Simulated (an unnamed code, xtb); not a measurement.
One start, two levels: H9Si4 (intended: SMILES [SiH3][SiH][SiH2][SiH3]), torsions set: Si1-Si2-Si3-Si4 = -60 deg, Si2-Si3-Si4-H11 = 0 deg.

```xyz
13

Si    -2.1519     0.8686    -1.4499
Si    -0.2703    -0.4471    -1.5060
Si     0.8131    -1.3566     0.3176
Si     1.6048     0.1926     1.8443
H     -2.3938     1.5550    -2.7220
H     -2.1674     1.9227    -0.4226
H     -3.3334     0.0397    -1.1808
H      0.6935     0.1128    -2.4872
H     -0.1184    -2.2858     0.9887
H      1.9300    -2.2524    -0.0575
H      1.3344     1.5855     1.4914
H      1.0052    -0.0200     3.1660
H      3.0543     0.0851     2.0183
```
Charge 0, spin multiplicity 2.

With GFN2-xTB in xtb the first stationary point (minimum) lies 4.11 kJ/mol below the start; the intended bonds are there; point group C1.

Problem. What does PBE0/def2-TZVP, unrestricted as run in the unnamed code give from the same start?

Solution. The same connectivity: the first stationary point (minimum) lies 18.29 kJ/mol below the start; the intended bonds are there; point group C1.
Bond lengths (Å): Si1–Si2 2.328, Si1–H5 1.487, Si1–H6 1.490, Si1–H7 1.487, Si2–Si3 2.324, Si2–H8 1.492, Si3–Si4 2.345, Si3–H9 1.490, Si3–H10 1.490, Si4–H11 1.488, Si4–H12 1.489, Si4–H13 1.487; angles (°): Si2–Si1–H5 109.7, Si2–Si1–H6 112.4, Si2–Si1–H7 108.9, H5–Si1–H6 108.3, H5–Si1–H7 109.0, H6–Si1–H7 108.5, Si1–Si2–Si3 117.5, Si1–Si2–H8 112.5, Si3–Si2–H8 112.3, Si2–Si3–Si4 111.4, Si2–Si3–H9 108.5, Si2–Si3–H10 109.5, Si4–Si3–H9 109.5, Si4–Si3–H10 109.5 (the first ones only). GFN2-xTB: This xTB method has no spin polarisation; the multiplicity only sets the occupations.
PBE0: <S²> = 0.76. Bonds are judged by distance (1.2 times the sum of covalent radii, 1.32 for bridging hydrogen, 1.5 where pieces are held stiffly; atoms across a flat four-ring of two O, N, S or halogen bridges, and doubly bridged s-block atoms, are not joined).
